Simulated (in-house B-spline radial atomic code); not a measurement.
Atomic self-consistent-field run: the einsteinium ion Es⁶⁹⁺. Level of theory: Dirac-Kohn-Sham AM05, spherical fractional occupations, Fermi nucleus of rms radius 5.85048 fm; calculated with an all-electron radial atomic-structure program (B-spline basis).

Command:
```bash
python run_scf.py task.json out
```
Settings (nuclear radius in fm, mass in u):
```
Z                99
configuration    [Ar] 3d10 4s2
hamiltonian      dirac
method           am05
spin_polarised   False
nucleus          fermi
rms_radius       5.85048
atomic_mass      252.08298
speed_of_light   137.035999084
```

Output (hartree, bohr):
```
 radial grid: 55 intervals, B-splines of order 8, outer radius 1.4921 bohr

 iter        energy (Eh)    residual
    1      -29415.607056    1.31e+01
    2      -29536.241049    1.74e+00
    3      -29538.423284    7.46e-01
    4      -29538.824782    3.19e-01
    5      -29538.912227    4.66e-02
    6      -29538.914215    1.82e-04
    7      -29538.914215    3.45e-07

 total energy                    -29538.91422
 kinetic                           38761.2113
 electron-nucleus                 -72272.2483
 Hartree                            4323.2680
 exchange-correlation               -351.1452

 first-order corrections (not in the total)
   Gaunt                            50.7610
   retardation                      -5.0446
   frequency dependence             -1.3551
   self-energy                      46.8356
   Uehling                         -13.2111
   Wichmann-Kroll                    0.7592
   recoil                            0.0382

 orbital      occ     eigenvalue          <r>       <r^2>       <1/r>       <r^4>       r_max    small
 1s1/2      2.000     -5261.3159     0.012209 0.000211719     140.463 1.31617e-07    0.007071  1.51e-01
 2s1/2      2.000     -1146.2859    0.0502287  0.00306381     36.2489  1.6969e-05     0.04323  3.64e-02
 2p1/2      2.000     -1116.3351    0.0401597  0.00206698     36.2984 9.41139e-06     0.03009  3.66e-02
 2p3/2      4.000      -911.5406    0.0513145  0.00321019     24.8872 2.02434e-05     0.03995  3.00e-02
 3s1/2      2.000      -411.5679     0.129153   0.0192322     13.3384 0.000558178      0.1215  1.31e-02
 3p1/2      2.000      -398.1206     0.120426   0.0170345     13.2639 0.000460391      0.1116  1.30e-02
 3p3/2      4.000      -347.8336     0.139006   0.0224428     10.2301 0.000776061      0.1303  1.12e-02
 3d3/2      4.000      -327.4511     0.118949   0.0165098     10.1019 0.000467429     0.09917  1.10e-02
 3d5/2      6.000      -317.4962      0.12431   0.0179028     9.54042 0.000539354       0.104  1.06e-02
 4s1/2      2.000      -204.9598     0.254639   0.0732965     6.47399  0.00746992      0.2543  6.15e-03
```

Run time, properties included: 0.36 s on 1 thread of Intel(R) Xeon(R) 6975P-C (shared host).

For the Dirac Hamiltonian the kinetic term is c α·p + (β - 1)c².
